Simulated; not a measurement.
Consider the redistribution: `C[O][InH][Br]` + `[CH3][Mg][NH2]` → `[NH2][InH][Br]` + `C[O][Mg][CH3]`.

Computed with an electronic-structure code on PBE0-D4/def2-TZVP structures; ΔE is electronic, products minus reactants. CCSD(T)/CBS is the MP2 limit (def2-TZVPP, def2-QZVPP) plus CCSD(T) − MP2 in def2-TZVPP, frozen cores. DFT in def2-TZVPP. B3LYP here is the variant with VWN-RPA as its local correlation; programs differ in this. HSE06 is defined as in plane-wave codes. def2 core potentials past Kr. For Br, In, Mg outer-core shells are correlated without core-valence functions, which leaves a few kJ/mol of doubt a bond. Scalar relativity is left out up to krypton. One conformer a species, not always the lowest.

`C[O][InH][Br]`:

Z-matrix (Å, degrees):
```
C
O 1 1.405
H 1 1.097 2 113.5
H 1 1.096 2 109.7 3 120.8
H 1 1.096 2 109.7 3 -120.7
In 2 1.964 1 124.6 3 -0.3
Br 6 2.471 2 111.0 1 0.1
H 6 1.691 2 124.2 1 -180.0
```

`[CH3][Mg][NH2]`:

Cartesian coordinates in Å:
```
C -0.780 1.177 1.030
Mg 0.147 -0.224 -0.196
N 0.991 -1.499 -1.311
H -0.205 1.357 1.944
H -1.778 0.852 1.337
H -0.894 2.143 0.528
H 0.689 -1.788 -2.230
H 1.830 -2.019 -1.102
```

`[NH2][InH][Br]`:

Cartesian coordinates in Å:
```
N 0.053 0.835 -0.815
In -0.076 -0.345 0.789
Br 0.944 -2.550 0.301
H 0.247 0.416 -1.711
H -0.528 1.653 -0.916
H -0.640 -0.009 2.352
```

`C[O][Mg][CH3]`:

```xyz
10

C    -0.978    1.367   -1.898
O    -0.448    0.624   -0.870
Mg    0.234   -0.328    0.454
C     1.034   -1.445    2.006
H    -2.012    1.679   -1.687
H    -0.398    2.283   -2.084
H    -0.999    0.804   -2.843
H     0.348   -1.499    2.857
H     1.971   -1.014    2.370
H     1.247   -2.472    1.695
```

```json
{"level": "LDA (SPW92)", "ΔE (kcal/mol)": "-11.7", "difference from CCSD(T)/CBS": "0.3"}
{"level": "PBE-D4", "ΔE (kcal/mol)": "-10.5", "difference from CCSD(T)/CBS": "1.5"}
{"level": "revPBE-D4", "ΔE (kcal/mol)": "-10.3", "difference from CCSD(T)/CBS": "1.7"}
{"level": "r2SCAN-D4", "ΔE (kcal/mol)": "-11.4", "difference from CCSD(T)/CBS": "0.6"}
{"level": "B97M-V", "ΔE (kcal/mol)": "-10.5", "difference from CCSD(T)/CBS": "1.5"}
{"level": "PBE0-D4", "ΔE (kcal/mol)": "-11.9", "difference from CCSD(T)/CBS": "0.1"}
{"level": "B3LYP-D4", "ΔE (kcal/mol)": "-11.6", "difference from CCSD(T)/CBS": "0.4"}
{"level": "r2SCANh-D4", "ΔE (kcal/mol)": "-11.9", "difference from CCSD(T)/CBS": "0.1"}
{"level": "r2SCAN0-D4", "ΔE (kcal/mol)": "-12.5", "difference from CCSD(T)/CBS": "-0.5"}
{"level": "HSE06-D4", "ΔE (kcal/mol)": "-11.9", "difference from CCSD(T)/CBS": "0.1"}
{"level": "CAM-B3LYP-D4", "ΔE (kcal/mol)": "-12.5", "difference from CCSD(T)/CBS": "-0.5"}
{"level": "ωB97X-V", "ΔE (kcal/mol)": "-11.9", "difference from CCSD(T)/CBS": "0.1"}
{"level": "ωB97M-V", "ΔE (kcal/mol)": "-12.0", "difference from CCSD(T)/CBS": "0.0"}
{"level": "B2PLYP", "ΔE (kcal/mol)": "-12.0", "difference from CCSD(T)/CBS": "0.0"}
{"level": "PBE-QIDH", "ΔE (kcal/mol)": "-12.6", "difference from CCSD(T)/CBS": "-0.6"}
{"level": "PBE", "ΔE (kcal/mol)": "-10.9", "difference from CCSD(T)/CBS": "1.1"}
{"level": "revPBE", "ΔE (kcal/mol)": "-10.9", "difference from CCSD(T)/CBS": "1.1"}
{"level": "BLYP", "ΔE (kcal/mol)": "-11.1", "difference from CCSD(T)/CBS": "0.9"}
{"level": "r2SCAN", "ΔE (kcal/mol)": "-11.5", "difference from CCSD(T)/CBS": "0.5"}
{"level": "PBE0", "ΔE (kcal/mol)": "-12.3", "difference from CCSD(T)/CBS": "-0.3"}
{"level": "B3LYP", "ΔE (kcal/mol)": "-12.2", "difference from CCSD(T)/CBS": "-0.2"}
{"level": "r2SCANh", "ΔE (kcal/mol)": "-12.0", "difference from CCSD(T)/CBS": "0.0"}
{"level": "HSE06", "ΔE (kcal/mol)": "-12.2", "difference from CCSD(T)/CBS": "-0.2"}
{"level": "BHLYP", "ΔE (kcal/mol)": "-13.4", "difference from CCSD(T)/CBS": "-1.4"}
{"level": "LC-ωPBE", "ΔE (kcal/mol)": "-13.0", "difference from CCSD(T)/CBS": "-1.0"}
{"level": "RPA@PBE/def2-TZVPP", "ΔE (kcal/mol)": "-10.8", "difference from CCSD(T)/CBS": "1.2"}
{"level": "HF/def2-SVP", "ΔE (kcal/mol)": "-16.5", "difference from CCSD(T)/CBS": "-4.5"}
{"level": "MP2/def2-SVP", "ΔE (kcal/mol)": "-14.4", "difference from CCSD(T)/CBS": "-2.4"}
{"level": "CCSD/def2-SVP", "ΔE (kcal/mol)": "-14.8", "difference from CCSD(T)/CBS": "-2.8"}
{"level": "CCSD(T)/def2-SVP", "ΔE (kcal/mol)": "-14.3", "difference from CCSD(T)/CBS": "-2.3"}
{"level": "MP2/def2-TZVPP", "ΔE (kcal/mol)": "-12.1", "difference from CCSD(T)/CBS": "-0.1"}
{"level": "SCS-MP2/def2-TZVPP", "ΔE (kcal/mol)": "-12.1", "difference from CCSD(T)/CBS": "-0.1"}
{"level": "CCSD/def2-TZVPP", "ΔE (kcal/mol)": "-12.2", "difference from CCSD(T)/CBS": "-0.2"}
{"level": "CCSD(T)/def2-TZVPP", "ΔE (kcal/mol)": "-11.5", "difference from CCSD(T)/CBS": "0.5"}
{"level": "HF/def2-QZVPP", "ΔE (kcal/mol)": "-14.2", "difference from CCSD(T)/CBS": "-2.2"}
{"level": "MP2/def2-QZVPP", "ΔE (kcal/mol)": "-12.4", "difference from CCSD(T)/CBS": "-0.4"}
{"level": "SCS-MP2/def2-QZVPP", "ΔE (kcal/mol)": "-12.5", "difference from CCSD(T)/CBS": "-0.5"}
{"level": "HF/CBS(def2)", "ΔE (kcal/mol)": "-14.3", "difference from CCSD(T)/CBS": "-2.3"}
{"level": "MP2/CBS(def2)", "ΔE (kcal/mol)": "-12.6", "difference from CCSD(T)/CBS": "-0.6"}
{"level": "CCSD/CBS(def2)", "ΔE (kcal/mol)": "-12.7", "difference from CCSD(T)/CBS": "-0.7"}
{"level": "CCSD(T)/CBS", "ΔE (kcal/mol)": "-12.0", "difference from CCSD(T)/CBS": "0"}
```

Largest T1 diagnostic among the species: 0.014.

From r2SCAN to r2SCAN0 (25 % exact exchange), in def2-TZVPP and without D4, ΔE moves by −1.2 kcal/mol. In def2-TZVPP, CCSD(T) changes the Hartree–Fock value by +2.6 kcal/mol (the triples alone add +0.7 kcal/mol) and MP2 changes it by +2.0 kcal/mol.

CCSD(T)/CBS has its own doubt, a few kJ/mol and more with outer-core shells, so smaller differences from it don't rank the levels.

Wall-clock times of runs on species here (6 to 10 atoms): revPBE-D4/def2-TZVPP single point (4 runs), 1.1 to 2.2 s each; PBE0-D4/def2-TZVPP single point (4 runs), 1.6 to 3.2 s each; r2SCAN-D4/def2-TZVPP single point (4 runs), 2.4 to 5.5 s each; CCSD(T)/def2-SVP single point (4 runs), 2.1 to 6.5 s each; MP2/def2-QZVPP single point (4 runs), 11 to 23 s each; PBE0-D4/def2-TZVP vibrational analysis (4 runs), 64 s to 2.4 min each. They ran on 2 to 4 threads (processor not recorded). The program was a development build.
